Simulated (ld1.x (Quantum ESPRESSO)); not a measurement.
Transferability test, TM potential for Al (Z = 13)

ld1.x (Quantum ESPRESSO) 7.5 input, shortened:

```
&input
   title='Al', zed=13., rel=1, dft='PBE', iswitch=3,
   config='[Ne] 3s2 3p0'
 /
 &inputp
   pseudotype=2, tm=.true., lloc=1,
   nlcc=.true., new_core_ps=.true.
 /
2
3S  1  0   2.00   0.00  2.00  2.00  0.0
3P  2  1   0.00   0.00  1.65  1.65  0.0
 &test
   configts(1)='3s2 3p0'
 /
```

Energies are relative to the spin-unpolarised reference configuration 3s2 3p0; without spin polarisation the order of configurations can differ from experiment. The frozen-core shift is the all-electron ΔE with the core orbitals held at their reference shape minus the fully relaxed ΔE.

```tsv
valence configuration	charge	ΔE all-electron (eV)	error AE − PS (meV)	frozen-core shift (meV)
3s2 3p1	0	-5.761	+2.2	+0.6
3s1 3p0	+2	19.225	+1.3	+13
3s2 3p0.5	+0.5	-3.676	+0.7	+0.2
3s2 3p1.3	-0.3	-6.336	+3.0	+0.7
3s0 3p3	0	4.689	-2.5	+3.0
3s1 3p1	+1	5.810	-0.5	+1.6
3s1 3p2	0	-0.622	+0.2	+0.3
```

Levels in the configuration 3s2 3p0.5:

```csv
level,all-electron (eV),pseudo (eV)
3s,-11.094,-11.097
3p,-5.701,-5.703
```

Run time: the run behind this needed 1.6 s of wall time on one thread (processor not recorded).
